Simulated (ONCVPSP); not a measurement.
Be (Z = 4) ONCV: all-electron and pseudo phase curves

ONCVPSP 4.0.1 input, shortened (lines: element, Z, core and valence counts, functional; n l f; lmax; l rc ep ncon nbas qcut; lloc lpopt rc5 dvloc0; l nproj debl; icmod fcfact rcfact), PBE, fully relativistic:

```
  Be 4.00    1    1        4      upf
    1    0    2.00
    2    0    2.00
    2
    0    1.75    0.00    4    8    3.00
    1    1.80    0.46    4    8    4.90
    2    1.65    0.05    3    6    6.30
    4    3    1.60    2.00
    0    2    1.50
    1    1    3.20
    2    1    3.70
    2    0.40    1.00
```

Open shells are filled in proportion to 2j + 1.

In the p channel the program set the typed energies aside and used 0.050 Ha (j = l + 1/2; the other j can differ).

The phase is arctan(r·R′/R) of the radial function R(r), unwrapped; energies in Ha, scanned from -2 to 5 Ha. A pole is an energy at which the radial function vanishes at the test radius. The pseudo phase is shifted by a multiple of π to meet the all-electron one at the reference energy, and phase errors are pseudo minus all-electron; the curves can meet again beyond the range given. Levels narrower than the energy grid can be missing from the lists of poles.

```tsv
channel	radius (bohr)	reference energy (Ha)	poles, all-electron	poles, pseudo	unbroken range about the reference energy with phases within 0.05 rad	phase error 1 Ha above the reference energy (rad)
s	1.77	-0.21	1.84	1.84	below 3.6	-0.000
p3/2	1.83	0.05	1.24	1.30	below 1.9	+0.011
p1/2	1.83	0.05	1.24	1.32	below 1.8	+0.014
d5/2	1.68	0.05	4.38	4.56	the whole range	+0.003
d3/2	1.68	0.05	4.38	4.56	the whole range	+0.003
```

Phases in the d5/2 channel:

```tsv
E (Ha)	all-electron	pseudo
-1.98	1.232	1.233
-1.62	1.202	1.202
-1.26	1.163	1.163
-0.90	1.113	1.113
-0.54	1.044	1.044
-0.18	0.946	0.946
0.18	0.795	0.795
0.54	0.552	0.553
0.90	0.162	0.164
1.26	-0.340	-0.335
1.62	-0.764	-0.758
1.98	-1.036	-1.029
2.34	-1.205	-1.197
2.70	-1.315	-1.307
3.06	-1.394	-1.385
3.42	-1.454	-1.444
3.78	-1.502	-1.490
4.14	-1.544	-1.530
4.50	-1.583	-1.565
4.86	-1.621	-1.598
```

Cost: the ONCVPSP run behind this took 3 s of wall time on one thread (processor not recorded).
